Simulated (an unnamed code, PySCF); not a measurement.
Stretching the Ga1–H2 bond in ClFGaH (SMILES [F][GaH][Cl]) (multiplicity 1 held, fragments rigid). Energies count from the point at 1.542 Å.
Geometry at that point (charge 0, multiplicity 1):
```xyz
4

Ga    -0.4204     0.0949    -0.3452
H     -1.6104    -0.4186    -1.1800
F     -0.0046     1.7996    -0.3318
Cl     0.8637    -1.1012     0.8746
```

R- and RO- levels are restricted; in cc, def2 and unpolarised 6-31G sets they are followed outwards from rest. U- levels take the lowest unrestricted solution at each point, which mixes spins at long bonds. Active spaces are followed from a long bond inwards. Curves can end on different states.

Frozen-core correlation. Filled d and f shells under p-block atoms count as core. Rows in LANL2DZ carry no dispersion term and start afresh at each structure. LANL2DZ brings its own core potentials from Na on.

Codes used: unnamed code (Gaussian orbitals); PySCF for LANL2DZ rows. Each number belongs to the level named beside it.

| level | energy at R = 4.933 Å (kcal/mol) |
|---|---|
| U-HF/LANL2DZ | 61.69 |
| U-HF/def2-TZVPP | 63.50 |
| U-PBE/def2-TZVPP | 77.64 |
| U-B3LYP/def2-TZVPP | 80.50 |
| R-MP2/def2-TZVPP | ___ |
| U-MP2/def2-TZVPP | 78.71 |
| R-CCSD/def2-TZVPP | 92.52 |
| FIC-NEVPT4(SD) on CASSCF(2,2)/def2-TZVPP | 81.85 |
| FIC-MRCISD+Q on CASSCF(2,2)/def2-TZVPP | 82.54 |

Complete the blanks.


- R-MP2/def2-TZVPP, energy at R = 4.933 Å (kcal/mol): 108.65

At this length R-MP2 (108.65) and R-CCSD (92.52) end too high, well above the multireference rows (81.85 and 82.54 kcal/mol): this is a failure of these methods on a closed-shell reference as the bond breaks, not the bond's true energy.

Doubts at one or more of the structures used: a spin-contaminated determinant (U-HF/LANL2DZ, U-HF/def2-TZVPP, U-PBE/def2-TZVPP, U-B3LYP/def2-TZVPP, U-MP2/def2-TZVPP); a restricted determinant that unrestricted orbitals would lower (R-MP2/def2-TZVPP, R-CCSD/def2-TZVPP); other coupled-cluster roots lie near (R-CCSD/def2-TZVPP).

The unnamed code is a first-principles code.
